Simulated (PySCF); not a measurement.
Highest harmonic wavenumber (cm⁻¹) of eight silicon and germanium compounds: PBE-D3(BJ) beside r2SCAN-D4, computed with PySCF for isolated molecules in the bases named; differences from unrounded values. The eight are the first of their class met in an unordered collection, after screening for sound electronic states; none was chosen by its value. Each level has its own optimised geometry.

| molecule | basis | r2SCAN-D4 | PBE-D3(BJ) | difference |
|---|---|---|---|---|
| CH7F2NSi2, SMILES NC([SiH2]F)[SiH2]F | def2-SVP | 3569 | 3479 | -91 |
| C3H7ClSi, SMILES [SiH2](C)/C=C/Cl | def2-SVP | 3188 | 3116 | -72 |
| C2H10O2Si2, SMILES OC[SiH]([SiH3])CO | def2-SVP | 3812 | … | … |
| H11NSi4, SMILES [Si]([SiH3])([SiH3])(N)[SiH3] | def2-SVP | 3641 | 3547 | -94 |
| methylsilylboronic acid (CH7BO2Si), SMILES OB(O)[SiH2]C | def2-SVP | 3873 | … | … |
| C2H9NOSi2, SMILES [SiH3]/N=C\CO[SiH3] | def2-SVP | 3045 | … | … |
| Si(H)3(OAc) (C2H6O2Si), SMILES C(O[SiH3])(C)=O | def2-SVP | 3201 | 3128 | -72 |
| C3H5ClOSi, SMILES C1[Si@H](Cl)C=CO1 | def2-SVP | 3241 | 3179 | -62 |

Problem. Some entries are withheld; supply them. (An estimate is asked for; the answer gives what the named calculation found.)

Solution. 
- methylsilylboronic acid (CH7BO2Si), SMILES OB(O)[SiH2]C, PBE-D3(BJ): 3759
- methylsilylboronic acid (CH7BO2Si), SMILES OB(O)[SiH2]C, difference: -114
- C2H10O2Si2, SMILES OC[SiH]([SiH3])CO, PBE-D3(BJ): 3695
- C2H10O2Si2, SMILES OC[SiH]([SiH3])CO, difference: -117
- C2H9NOSi2, SMILES [SiH3]/N=C\CO[SiH3], PBE-D3(BJ): 2970
- C2H9NOSi2, SMILES [SiH3]/N=C\CO[SiH3], difference: -75

PBE-D3(BJ) lies below r2SCAN-D4 in 8 and above it in 0 of the eight; the mean signed difference is -87 and the largest -117 cm⁻¹.
